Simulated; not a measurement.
Cu(THT)(OtBu) (C₈H₁₇CuOS). The state is a singlet with charge 0. Geometry PBE-D4/def2-SVP, basis def2-TZVP.

Cartesian coordinates in Å:
```
Cu 0.173 0.303 -0.094
S 1.459 1.660 0.991
C 2.258 0.531 2.267
C 1.591 0.841 3.614
C 0.163 1.330 3.335
C 0.290 2.389 2.245
H 3.347 0.728 2.261
H 2.081 -0.506 1.926
H 1.606 -0.053 4.270
H 2.157 1.640 4.137
H -0.467 0.494 2.963
H -0.321 1.743 4.244
H -0.654 2.628 1.721
H 0.745 3.327 2.624
O -0.965 -0.879 -0.827
C -1.006 -1.132 -2.208
C 0.344 -1.706 -2.689
C -2.124 -2.168 -2.442
C -1.325 0.162 -2.987
H 0.341 -1.981 -3.765
H 1.146 -0.955 -2.524
H 0.597 -2.607 -2.094
H -1.906 -3.088 -1.863
H -2.231 -2.439 -3.513
H -3.090 -1.762 -2.079
H -0.514 0.904 -2.821
H -2.270 0.602 -2.608
H -1.425 -0.005 -4.081
```

| run | HOMO (eV) | LUMO (eV) |
| --- | --- | --- |
| A | -6.89 | 0.38 |
| B | -4.42 | -1.31 |
| C | -4.26 | -1.50 |
| D | -5.56 | -0.60 |
| E | -4.15 | -1.37 |
| F | -7.94 | 1.51 |

Single mean-field runs in def2-TZVP are fitted with def2-universal-jkfit.

Problem. The runs used BHLYP, BLYP, PBE, PBE0, r2SCAN, ωB97X-V. Estimate which is which.

Solution. A BHLYP (50 % exact exchange); B r2SCAN (0 % exact exchange); C PBE (0 % exact exchange); D PBE0 (25 % exact exchange); E BLYP (0 % exact exchange); F ωB97X-V (range-separated). Exact exchange lowers occupied and raises empty levels; among semilocal functionals meta-GGAs tend to open the gap a little, and such runs are hard to tell apart. The gap grows from 2.76 eV (PBE) to 9.45 eV (ωB97X-V).

Cost: 6 timed runs behind this (inputs of 28 atoms) took 2.3 to 5.5 s of wall time each (median 3.2 s), on one NVIDIA H100 GPU, with 2 threads of AMD EPYC 7R13. Among them: PBE-D4/def2-TZVP single point, 2.3 s; wB97X-V/def2-TZVP single point, 5.5 s. This isn't a like-for-like benchmark. The hosts and some GPUs were shared with other jobs. The program was a development build.
